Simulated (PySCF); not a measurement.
This PySCF input asks for the NMR shieldings of SMILES C([C@H](C=C)O[SiH2][SeH])(=C)C, C₆H₁₂OSeSi; the geometry comes from GFN2-xTB.

```python
import basis_set_exchange as bse
import numpy as np
from pyscf import gto, dft
from pyscf.prop import nmr

atoms = """
C    -0.732854    2.618761   -1.160701
C    -0.338773    1.378426   -1.374872
C     0.169363    0.457464   -0.303527
O     1.325398   -0.193281   -0.772993
Si    2.333058   -1.118659    0.066724
Se    2.269869   -0.381919    2.242579
C    -0.936093   -0.514739    0.058491
C    -1.122472   -1.625535   -0.634828
C    -1.775814   -0.106169    1.225113
H    -1.121074    3.235845   -1.952659
H    -0.686461    3.068261   -0.182072
H    -0.379599    0.929390   -2.356819
H     0.437414    1.041254    0.592089
H     3.626611   -0.846592   -0.532841
H     1.937603   -2.523100    0.108201
H     3.324220   -1.212184    2.730815
H    -0.493457   -1.879967   -1.470650
H    -1.903378   -2.323474   -0.386751
H    -2.593866   -0.804272    1.377640
H    -1.164499   -0.073203    2.127973
H    -2.184116    0.890636    1.062722
"""
names = dict.fromkeys(["C", "O", "Si", "Se", "H"], "pcSseg-1")
basis = {el: gto.basis.parse(bse.get_basis(n, elements=[el], fmt="nwchem")) for el, n in names.items()}
mol = gto.M(atom=atoms, basis=basis, charge=0, verbose=0)
mf = dft.RKS(mol, xc="PBE0")
mf.grids.level = 2
mf.grids.alignment = dft.numint.BLKSIZE   # the property module wants whole blocks of grid points
mf.conv_tol = 1e-9
mf.kernel()

calc = nmr.RKS(mf)   # GIAO
C = mf.mo_coeff
Co = C[:, mf.mo_occ > 0]
resp = mf.gen_response(singlet=True, hermi=2)
def vind(x):   # induced exchange potential for any number of trial vectors
    d = np.einsum("pi,xij,qj->xpq", C, 2 * x.reshape(-1, C.shape[1], Co.shape[1]), Co, optimize=True)
    return np.einsum("xpq,pi,qj->xij", resp(d - d.transpose(0, 2, 1)), C, Co, optimize=True).ravel()
mo1, _ = nmr.rhf.solve_mo1(calc, with_cphf=vind)
sigma = calc.kernel(mo1)
for i, s in enumerate(sigma):   # ppm
    print("%2d %-2s %9.2f" % (i, mol.atom_pure_symbol(i), np.trace(s) / 3))
```

Task: Give the expected output.

Result: 
```
 0 C      67.96
 1 C      37.55
 2 C     103.14
 3 O     283.30
 4 Si    366.17
 5 Se   2252.78
 6 C      31.64
 7 C      68.85
 8 C     163.51
 9 H      26.48
10 H      26.40
11 H      25.61
12 H      27.52
13 H      26.05
14 H      25.71
15 H      32.12
16 H      26.20
17 H      26.27
18 H      29.91
19 H      29.58
20 H      29.90
```

These numbers come from an equivalent density-fitted implementation of the same equations, which agrees with the script to about 0.01 ppm for H and up to a few tenths of a ppm for heavy atoms, so last digits may differ.

Relativistic effects, spin–orbit coupling among them, are left out; they matter for Se and for the light atoms bonded to it.

Size and cost of the density-fitted run: 244 basis functions, 120 s wall time on 1 thread of an Arm Neoverse N1, shared host; peak memory 1.2 GiB.
